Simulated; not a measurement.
Spin states of [Al(OH)2]+ ([OH][Al+][OH]). Each multiplicity (1, 3) was relaxed separately from this start (or a copy with other small noise):

```xyz
5

Al     0.0531    -0.0694    -0.0346
O      1.2393     0.0250    -1.0737
H      1.8387     0.5273    -1.6158
O     -1.2273    -0.3888     1.0192
H     -1.9038    -0.0941     1.7049
```

Charge 1. Energies are electronic, without zero-point terms. Only these multiplicities were tried. The multiplicity alone is fixed; the spatial state is the one that the search reached.

Q: Give the order of the spin states from PBE0/def2-TZVP (unrestricted).

A: Singlet < triplet. The singlet lies lowest; the triplet follows 75.5 kcal/mol above it.

| state | ΔE (kcal/mol) | <S²> | point group | bonding | Hessian |
|---|---|---|---|---|---|
| singlet | 0.0 | 0.00 | C2h | same bonds, linear | minimum |
| triplet | 75.5 | 2.01 | Cs | same bonds, bent, 83° | minimum |

- singlet: distances Al1–O2 1.598 Å, Al1–O4 1.598 Å; angles at Al1 180°.
- triplet: distances Al1–O2 1.743 Å, Al1–O4 1.743 Å; angles at Al1 83°.
